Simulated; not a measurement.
Results of a calculation; reference values are marked as such.
Kinetic energies: the exact non-interacting value of the Kohn-Sham orbitals and orbital-free approximations, as 100 (|E| - |E exact|)/|E exact|, negative where the magnitude is too small. Species: Si3+ [Ne] 3s1; Lr3+ [Rn] 5f14; C2+ [He] 2s2; Bh [Rn] 5f14 6d5 7s2. Code: a radial shooting solver on a logarithmic mesh with Libxc functionals. Model: non-relativistic Kohn-Sham, exchange-only PBE, spin-polarised, spherical densities, point nucleus. Every spin shell is full or empty, so the densities are truly spherical. Functionals are evaluated on that one density, not self-consistently.

functional          Si3+     Lr3+      C2+       Bh
exact (hartree)  286.703  33555.0  36.3654  36732.4
Thomas-Fermi       -7.55    -4.24   -10.50    -4.19
von Weizsacker    -36.14   -67.50    -9.34   -67.91
TF + vW           +56.31   +28.26   +80.16   +27.90
TF + vW/9          -0.45    -0.63    -0.42    -0.62
TF + vW/5          +5.22    +2.26    +7.63    +2.23
LC94               +0.19    +0.04    -0.41    +0.04
APBEK              +0.32    +0.06    -0.38    +0.06
revAPBEK           +0.71    +0.18    +0.41    +0.17
Perdew 92          -0.44    -0.62    -0.40    -0.62
Thakkar            +0.03    -0.84    -0.20    -0.85
Pearson            -1.71    -0.76    -4.57    -0.75
LKT               +32.73   +14.48   +51.77   +14.28
DePristo-Kress     +0.11    -0.19    -1.80    -0.19
Ernzerhof          +0.30    -0.45    +1.55    -0.44

Timing: 4 timed runs behind this took 0.07 to 0.35 s of wall time each, on one thread of Arm Neoverse V2. The hosts were shared with other jobs, which can slow a run.
